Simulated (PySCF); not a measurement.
**Electron correlation in Bi- (bismuth, charge -1)**

[Xe] 4f14 5d10 6s2 6p4, high-spin 3P determinant. Calculation: PySCF 2.14, in aug-cc-pwCVTZ-DK3; scalar relativity by spin-free X2C-1e. Frozen: [Kr] 4d10 4f14; 24 electrons correlated.

| level | correlation energy (mhartree) |
| --- | --- |
| CCSD | -679.87 |
| (T) | -20.84 |
| CCSD(T) | -700.71 |

Diagnostics: T1 = 0.010, D1 = 0.0402, largest double amplitude 0.037.

Q: Is a single reference adequate?

A: Yes, within this model without spin-orbit coupling: T1 lies below 0.03 and no double amplitude reaches 0.07.

Spin-orbit coupling is strong in this species, so the high-spin LS determinant is a model state.

Time and hardware: the PySCF run behind this took 7.3 min on one thread of Arm Neoverse V1. The host was shared with other jobs. Work shared with other runs, such as the integrals, isn't counted.
